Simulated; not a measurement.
Values are calculated unless marked as measured or tabulated.
All-electron atom: Bi II in [Hg] 6p2.

Level of theory: scalar-relativistic Kohn-Sham, BLYP, spin-polarised, spherical densities, finite nucleus; open shells are filled with parallel spins first (spin-orbit coupling, left out, can overturn this in heavy ions); Fermi nuclear charge, rms radius 5.5211 fm (a radial shooting solver on a logarithmic mesh with Libxc functionals).

Energy parts (hartree):
part                       energy
total                 -21525.0844
kinetic                24396.9904
electron-nucleus      -53764.0203
Hartree                 8237.2657
exchange-correlation    -395.3203

Orbitals (lengths in bohr, moments of r in powers of bohr):
orbital  occ.  eigenvalue (hartree)   <1/r>
1s up       1             -3330.719   103.2
1s down     1             -3330.718   103.2
2s up       1             -598.7406   24.25
2s down     1             -598.7403   24.25
2p up       3             -512.4601   21.22
2p down     3             -512.4593   21.22
3s up       1             -144.7453   8.988
3s down     1             -144.7447   8.988
3p up       3             -120.0819   8.110
3p down     3             -120.0812   8.110
3d up       5             -95.24649   7.604
3d down     5             -95.24586   7.604
4s up       1             -33.43405   3.877
4s down     1             -33.43299   3.877
4p up       3             -25.34919   3.480
4p down     3             -25.34806   3.480
4d up       5             -16.09096   3.131
4d down     5             -16.08969   3.131
4f up       7              -5.89607   2.745
4f down     7              -5.89461   2.745
5s up       1              -6.08467   1.646
5s down     1              -6.08163   1.646
5p up       3              -3.81138   1.410
5p down     3              -3.80833   1.411
5d up       5              -1.28483   1.062
5d down     5              -1.27654   1.068
6s up       1              -0.82260  0.6001
6s down     1              -0.78660  0.6057
6p up       2              -0.43414  0.4505
6p down     0              -0.39480  0.4459
7s up       0              -0.18046  0.2303

The highest occupied level is 6p up at -11.813 eV. The density falls to 0.001 e/bohr^3 at r = 4.34 bohr. Summed over all electrons, <r^2> = 60.37 bohr^2, which gives a Langevin (diamagnetic) susceptibility term of -47.8 x 10^-6 cm^3/mol. The electron density at the nucleus is 3.215e+06 e/bohr^3 (large components only). For comparison, the ionisation energy in NIST's Atomic Spectra Database is 16.703 eV (measured). In exact Kohn-Sham theory the highest level is minus the ionisation energy, but local and semilocal functionals leave it too shallow, through self-interaction and a potential that decays too fast; potentials with the right tail come closer. Spin moment in Bohr magnetons: 2. The spin density at the nucleus is -9.479 e/bohr^3 (1s -0.625, 2s 0.223, 3s 0.220, 4s 0.096, 5s 0.553, 6s -9.946).

Cost: the run behind this took 0.45 s on one thread of Intel Xeon Platinum 8259CL. The host was shared with other jobs, which can slow a run.
